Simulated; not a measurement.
Ionisation ladder of cadmium, from Cd44+ to Cd47+. Each ion is in the ground configuration listed by NIST, and IE = E(next ion) - E(this ion), with E = 0 for the bare nucleus. Calculated with a radial shooting solver on a logarithmic mesh with Libxc functionals: non-relativistic Kohn-Sham, LDA (Slater exchange, Perdew-Wang correlation), spin-unpolarised, spherical densities, point nucleus; relativity is left out, which matters for an element this heavy.

Cd44+: configuration [He] 2s2; IE, Delta-SCF (eV) 7143.0; -e(HOMO) (eV) 7057.5; HOMO 2s; <r> HOMO (bohr) 0.129; IE, NIST (eV) 7414; kind semi-emp.; error (eV) -271.0
Cd45+: configuration [He] 2s1; IE, Delta-SCF (eV) 7304.9; -e(HOMO) (eV) 7227.3; HOMO 2s; <r> HOMO (bohr) 0.128; IE, NIST (eV) 7608.0; kind theory; error (eV) -303.1
Cd46+: configuration [He]; IE, Delta-SCF (eV) 30553; -e(HOMO) (eV) 30194; HOMO 1s; <r> HOMO (bohr) 0.0315; IE, NIST (eV) 31451.1; kind theory; error (eV) -897.7
Cd47+: configuration 1s1; IE, Delta-SCF (eV) 31221; -e(HOMO) (eV) 30907; HOMO 1s; <r> HOMO (bohr) 0.0313; IE, NIST (eV) 32341.6; kind theory; error (eV) -1120.4

Reference values: NIST Atomic Spectra Database (exp. = measured, semi-emp. = semi-empirical, theory = theoretical value adopted there). The ionisation energy per charge of the ion left behind rises most, in proportion, at Cd46+ ([He]), from 158.80 to 650.07 eV. Relativity is left out here, which matters for elements this heavy. Spin polarisation and multiplet splitting are left out, so open shells lie too high by an amount that depends on their filling.

Beside tabulated values, note that spin-unpolarised runs miss the spin-polarisation part of the exchange energy of open shells.

Time and hardware: 4 timed runs behind this took 0.02 s of wall time each, on one thread (processor not recorded).
